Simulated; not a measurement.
The numbers below are computed, except where a source is named.
Task: These are the eigenvalues of the occupied orbitals of an atom or ion with whole-number occupations (eV). Level of theory: Dirac Kohn-Sham, relativistic LDA (MacDonald-Vosko exchange, VWN5 correlation), spin-unpolarised, spherical densities, finite nucleus; Fermi nuclear charge, rms radius of each element as measured or else 0.836 A^(1/3) + 0.57 fm (a radial shooting solver on a logarithmic mesh with Libxc functionals).

| orbital | eigenvalue |
|---|---|
| 1s1/2 | -120193.0 |
| 2s1/2 | -28711.03 |
| 2p1/2 | -28125.91 |
| 2p3/2 | -24431.69 |

Which element is it, and in what charge state? The configuration may be excited. Open shells, if any, fill j = l - 1/2 first.

Result: Z = 91, protactinium, charge +81: Pa81+ in [Ne]. The list shows which subshells hold electrons but not how many an open one holds; the 1s level, -4417 hartree, gives Z - s = 94.0 by -(Z - s)^2/2, which with screening and relativity narrows Z to a few neighbours, and the depths of the outer levels then fix element, charge and occupations together.

Cost: the calculation behind this took 0.03 s (wall time) on one thread (processor not recorded).
